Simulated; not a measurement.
Reactions of ClHMg, SMILES `[MgH][Cl]`.

Isolated molecules relaxed with PBE0-D4/def2-TZVP; ΔE leaves out vibrations. CCSD(T)/CBS is the MP2 limit (def2-TZVPP, def2-QZVPP) plus CCSD(T) − MP2 in def2-TZVPP, frozen cores. This one scheme is used for every species, atoms too. DFT in def2-TZVPP. Open shells (•) are unrestricted, without spin–orbit coupling. Spin–orbit coupling would lower the free atoms: a little for F. def2 core potentials past Kr. For Ag, Br, Mg outer-core shells are correlated without core-valence functions, so the limit isn't a true one: a few kJ/mol of doubt a bond, and 10 to 20 or more in all where bonds break to atoms. Scalar relativity is left out up to krypton. One conformer a species, not always the lowest.

```tsv
reaction	B2PLYP (kcal/mol)	CCSD(T)/CBS(def2) (kcal/mol)
`[MgH][Cl]` + `N[SiH](F)CO` → `[NH2][Mg][Cl]` + `OC[SiH2]F`	4.6	4.6
`[MgH][Cl]` + `C[S][Ag]` → `C[S][Mg][Cl]` + `[AgH]`	-9.9	-10.1
`[MgH][Cl]` + HBr → `[MgH][Br]` + HCl	-2.0	-2.1
`[MgH][Cl]` + H• → `[Mg][Cl]`• + H₂	-38.2	-35.4
`[MgH][Cl]` + `COCF` → `C[O][MgH]` + `FCCl`	25.9	25.5
`[MgH][Cl]` + F• → `[Mg][Cl]`• + H–F	-68.1	-67.8
`[MgH][Cl]` + `S=C[SiH2]Br` → `[Cl][Mg][Br]` + `[SiH3]C=S`	-26.2	-25.8
`[MgH][Cl]` + propane → `C[CH](C)[MgH]` + HCl	61.7	60.3
`[MgH][Cl]` + `[CH3][AlH][N]([SiH3])[SiH3]` → `[MgH][N]([SiH3])[SiH3]` + `[CH3][AlH][Cl]`	9.9	9.4
`[MgH][Cl]` + `FB(Br)Br` → `[F][Mg][Cl]` + `BrBBr`	-10.8	-12.3
```

Largest T1 diagnostic: 0.026, for `[AgH]`, so its coupled-cluster energy is less sure.

Wall-clock times of runs on species here (2 to 15 atoms): PBE0-D4/def2-TZVPP single point (27 runs), 0.05 to 13 s each on 2 to 4 threads, plus one NVIDIA H100 GPU for one of the runs; PBE0-D4/def2-TZVP vibrational analysis (26 runs), 0.15 s to 5.2 min each on 2 to 4 threads. They ran on various AMD EPYC, Arm Neoverse and Intel Xeon processors (where recorded). Some hosts and some GPUs were shared with other jobs. The program was a development build.
